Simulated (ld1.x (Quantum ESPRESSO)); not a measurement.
Reading a pseudo-wave (uranium)

Columns: radius, all-electron u(r) and pseudo u(r) of the 6s shell (level -47.67 eV) of uranium in the configuration [Xe] 4f14 5d10 5f3 6s2 6p6 6d1 7s2 7p0; BLYP, scalar-relativistic, RRKJ scheme, ld1.x (Quantum ESPRESSO) 7.5.

```
r (bohr)  all-electron   pseudo
   0.198       -0.2391  -0.0793
   0.395        0.1881  -0.1765
   0.593        0.5216  -0.3124
   0.790       -0.0388  -0.4998
   0.988       -0.6304  -0.7245
   1.185       -0.9380  -0.9144
   1.383       -0.9996  -0.9839
   1.580       -0.9179  -0.9163
   1.778       -0.7751  -0.7751
   1.975       -0.6221  -0.6221
   2.173       -0.4817  -0.4817
   2.370       -0.3647  -0.3647
   2.568       -0.2710  -0.2710
   2.765       -0.1991  -0.1991
   2.963       -0.1447  -0.1447
   3.160       -0.1045  -0.1045
   3.358       -0.0750  -0.0750
   3.555       -0.0536  -0.0536
   3.753       -0.0381  -0.0381
   3.950       -0.0270  -0.0270
   4.148       -0.0191  -0.0191
   4.345       -0.0135  -0.0135
   4.542       -0.0095  -0.0095
   4.740       -0.0067  -0.0067
   4.938       -0.0047  -0.0047
   5.135       -0.0033  -0.0033
```

(1) How many radial nodes do the two functions have?

(2) At about which radius was the pseudo-wave matched?

(3) Is the pseudo-wave norm-conserving?

Results:

(1) The all-electron 6s function has n − l − 1 = 5 (the table is too coarse to show those close to the nucleus); the pseudo-wave has 0, since the states of the same l below it are removed with the core.

(2) 1.85 bohr, where the columns begin to agree (steps of 0.20 bohr).

(3) Yes: the RRKJ scheme keeps the norm inside the radius equal to the all-electron one, which fixes the energy derivative of the logarithmic derivative at the level.

The run behind this took 6.2 s of wall time on one thread (processor not recorded).
